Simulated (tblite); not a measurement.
C₄H₅BF₂O₃.
Atom-mapped SMILES: `[O:1]=[C:2]([OH:3])[C@@H:4]1[O:5][C@H:6]1[CH2:7][B:8]([F:9])[F:10]` (hydrogens: H11 on O3; H12 on C4; H13 on C6; H14, H15 on C7)

Computed with GFN2-xTB (tblite), gas phase: L-BFGS steps from a force-field or distance-geometry start until the largest atomic force falls under 0.01 eV/Å.

Step 0: E = -925.9712 eV
```
atom  x, y, z in Å  |  force x, y, z in eV/Å
O1      2.4800   -0.2254    1.1292   -0.936  -0.586  -3.501
C2      2.1639   -0.4300   -0.0786    3.355  -1.000   4.704
O3      3.0678   -1.1365   -0.8507   -1.346   0.477  -0.539
C4      0.8661    0.0975   -0.5498   -0.099   0.156  -0.889
O5      0.7011    1.4024   -0.0437    0.052  -0.188  -0.230
C6     -0.2277    0.4615    0.3997    1.736   0.045   1.477
C7     -1.6052    0.7730   -0.0625   -1.108  -0.390   0.021
B8     -2.3063   -0.4122   -0.8156   -3.878  -1.512  -0.385
F9     -2.5394   -1.7246   -0.2556    0.747   3.231  -1.792
F10    -3.2651   -0.0083   -1.8554    2.465  -1.512   2.351
H11     3.9468   -1.4918   -0.5262   -1.505   0.973   0.458
H12     0.6057   -0.1052   -1.5973    0.065   0.313   0.238
H13    -0.0992    0.1311    1.4804   -0.059   0.356  -1.310
H14    -1.5789    1.6317   -0.7581    0.021  -0.183   0.510
H15    -2.2139    1.0450    0.8567    0.489  -0.181  -1.113
```

**Question.** Estimate the geometry and energy of step 1. (The exact step hangs on the optimiser's Hessian estimate; all steps are aligned on step 0, rigid shifts and turns removed.)

**Answer.** E = -926.7270 eV, largest force 5.960 eV/Å
```
atom  x, y, z in Å  |  force x, y, z in eV/Å
O1      2.4666   -0.2338    1.0792    1.689   0.870   5.649
C2      2.2118   -0.4443   -0.0114   -1.085  -1.434  -5.001
O3      3.0486   -1.1297   -0.8584   -0.516   0.123  -0.189
C4      0.8647    0.0997   -0.5625    0.724  -0.211   0.265
O5      0.7018    1.3997   -0.0470    0.371   0.056  -0.230
C6     -0.2029    0.4621    0.4208    0.214   0.099  -0.273
C7     -1.6211    0.7674   -0.0622   -0.040  -0.809  -0.066
B8     -2.3617   -0.4338   -0.8211   -1.999   0.074   0.278
F9     -2.5287   -1.6785   -0.2812    0.302   1.736  -1.269
F10    -3.2299   -0.0299   -1.8218    1.388  -1.296   1.337
H11     3.9253   -1.4779   -0.5196   -1.352   0.789   0.147
H12     0.6066   -0.1007   -1.5939   -0.001   0.201  -0.103
H13    -0.1000    0.1361    1.4617    0.129   0.108  -0.353
H14    -1.5786    1.6291   -0.7508    0.000  -0.239   0.447
H15    -2.2069    1.0424    0.8409    0.175  -0.066  -0.639
```

The energy changes by -0.7558 eV. The first-order estimate −F·Δx gives -1.5780 eV and the mean of the old and new forces, exact on a quadratic surface, -0.6601 eV. The step makes an angle of 0° with the force vector and moves no atom by more than 0.084 Å.

What follows is the cost of the whole relaxation. On an Arm Neoverse V2 with one thread, shared host with 96 logical CPUs at a one-minute load of 40, this took 0.55 s wall.
